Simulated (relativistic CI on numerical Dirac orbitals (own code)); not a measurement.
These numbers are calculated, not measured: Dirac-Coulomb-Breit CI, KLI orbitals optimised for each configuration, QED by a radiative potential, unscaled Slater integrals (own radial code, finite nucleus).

CI space (outside the closed core [Ar] 3d10): 4s²4p⁶4d¹⁰4f³, 4s²4p⁶4d⁹4f⁴, 4s²4p⁶4d¹⁰4f²5s, 4s²4p⁵4d¹⁰4f⁴, 4s²4p⁶4d¹⁰4f²5p, 4s²4p⁶4d¹⁰4f5s², 4s²4p⁴4d¹⁰4f⁵, 4s4p⁶4d¹⁰4f⁴, 4s²4p⁶4d⁹4f³5s, 4s²4p⁶4d¹⁰4f5s5p, 4s²4p⁶4d¹⁰4f²5d, 4s²4p⁶4d⁹4f²5s², 4s²4p⁶4d¹⁰4f5p², 4s²4p⁶4d¹⁰4f5s5d, 4s²4p⁶4d¹⁰4f²5f, 4s²4p⁶4d⁹4f³5p, 4p⁶4d¹⁰4f⁵, 4s²4p⁶4d¹⁰4f5p5d, 4s²4p⁶4d¹⁰4f²5g, 4s²4p⁶4d¹⁰4f²6s, 4s²4p⁵4d¹⁰4f³5s, 4s²4p⁶4d¹⁰4f5d², 4s²4p⁵4d¹⁰4f²5s², 4s²4p⁶4d¹⁰4f²6p, 4s²4p⁶4d¹⁰4f²6d, 4s²4p⁶4d¹⁰4f²6g, 4s4p⁶4d¹⁰4f²5s², 4s²4p⁶4d¹⁰4f²7s, 4p⁶4d¹⁰4f⁴5s. Levels of other configurations are missing.

At this charge energies of transitions that change n are usually good to better than 1 %, and those within a shell (Δn = 0) to a few per cent.

Outline of the computed level scheme of Fm LII. Lowest level of each configuration: 4s²4p⁶4d¹⁰4f³ ⁴I°9/2 at 0.000 eV; 4s²4p⁶4d⁹4f⁴ ⁴H9/2 at 338.321 eV.

Some strong electric-dipole decays among the lowest 45 levels: 4s²4p⁶4d⁹4f⁴ ⁴H9/2 → 4s²4p⁶4d¹⁰4f³ ⁴I°9/2 (3.3e+09 s⁻¹).

LS names give the leading component of a level, which can be under half, so a name can repeat, a term be missing and a line seem to break the LS rules.

Timing: the run behind this took 16 s (wall time) on one thread (processor not recorded).
